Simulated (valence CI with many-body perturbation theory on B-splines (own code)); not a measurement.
**Valence orbitals of Cn LXII**

Calculated by configuration interaction combined with many-body perturbation theory (CI+MBPT): five valence electrons over a frozen Dirac-Fock core [Kr] 4d10, radial functions for each j: 7 s, 7 p, 7 d, 7 f, 4 g, 2 h, with the one-electron correlation potential Σ1, the two-electron term Σ2, the three-electron term Σ3, Breit, model QED; selected CI, second order for the rest, scaled by the run's own slope (own B-spline code, finite nucleus).

The last digits are not significant, and no measured levels were compared; by estimate large intervals hold to a few tenths of a per cent, small ones and those within an open d or f shell to about a per cent. Among the levels kept, up to 970 cm⁻¹ of a level comes from second order outside the variational space, and about a tenth of that is noise between levels of different J, which matters for small intervals. Only levels of the ground parity were solved; by the run's estimate the other parity begins above the list, which can be wrong where configurations are misplaced. The start configuration was taken from a lighter ion of the sequence.

These are the spectroscopic orbitals of the CI (the correlating ones are not listed), shaped by the core and the other valence electrons. h is the expectation value of the core's Dirac-Fock operator, without the valence repulsion; Σ1 is computed up to l = 3 at one energy for each symmetry, that of its lowest orbital but kept below the first core excitation, so for empty shells it is not the orbital's own correlation shift; Breit and QED include the response of the core.

```
Orbital  h (hartree)  Σ1 (cm⁻¹)  Breit (cm⁻¹)  QED (cm⁻¹)  ⟨r⟩ (bohr)
  5s1/2      -130.29     -23306         31692       21694      0.3937
  6s1/2      -83.713      -8147         15652       11016      0.6142
  7s1/2      -58.432      -4104          8915        6449      0.8809
  5p1/2      -126.08     -23561         47554        4815      0.3944
  6p1/2      -81.481      -8556         24575        2544      0.6169
  7p1/2      -57.095      -4337         13818        1497      0.8882
  5p3/2      -112.68     -15239         19268        4838      0.4450
  6p3/2      -74.475      -6514         10515        2682      0.6771
  7p3/2      -52.952      -3502          7466        1618      0.9595
  5d3/2      -106.46     -17011         17304        -667      0.4429
  6d3/2      -71.077      -7315          9726        -343      0.6817
  7d3/2      -50.896      -3958          5923        -199      0.9711
  5d5/2      -104.05     -15518         11646         180      0.4546
  6d5/2      -69.777      -6751          6487         127      0.6954
  7d5/2       -50.11      -3665          4046        86.3      0.9871
  4f5/2      -160.06     -33593         16875       -3269      0.2243
  5f5/2      -97.085     -17745          7620       -1125      0.4376
  4f7/2       -158.3     -31578          7253       -2027      0.2284
  5f7/2      -96.336     -16857          3604        -643      0.4420
  5g7/2       -90.21                      683        -502      0.4101
  5g9/2      -89.951                     -876        -300      0.4123
```

Among the shells of the start configuration 4f5, Σ1 is largest in size for 4f5/2, where it is 0.096 % of h.

Lowest root of each symmetry, sizes in configuration state functions:

| J | Parity | Roots | Reference | Variational | Second order | Change by selected CI (cm⁻¹) | Change by second order (cm⁻¹) |
| --- | --- | --- | --- | --- | --- | --- | --- |
| 1/2 | odd | 10 | 47 | 26563 | 11806 | -12258 | -22 |
| 3/2 | odd | 21 | 88 | 26399 | 45549 | -11747 | -288 |
| 5/2 | odd | 27 | 114 | 25271 | 198762 | -12609 | -348 |
| 7/2 | odd | 30 | 125 | 24198 | 209472 | -11015 | -580 |
| 9/2 | odd | 29 | 121 | 23853 | 89323 | -11358 | -955 |
| 11/2 | odd | 26 | 106 | 23556 | 82484 | -11464 | -808 |
| 13/2 | odd | 20 | 81 | 23392 | 68468 | -11207 | -795 |
| 15/2 | odd | 16 | 59 | 24719 | 49333 | -10809 | -477 |
| 17/2 | odd | 9 | 36 | 24413 | 31090 | -10078 | -158 |
| 19/2 | odd | 5 | 20 | 24315 | 14418 | -10263 | -54 |
| 21/2 | odd | 3 | 9 | 21262 | 3779 | -10023 | -4 |
| 23/2 | odd | 1 | 3 | 10647 | 4036 | -9855 | -5 |

The run behind this needed 4.9 min on one thread of Intel Xeon at 2.3 GHz. The host was shared with other jobs.
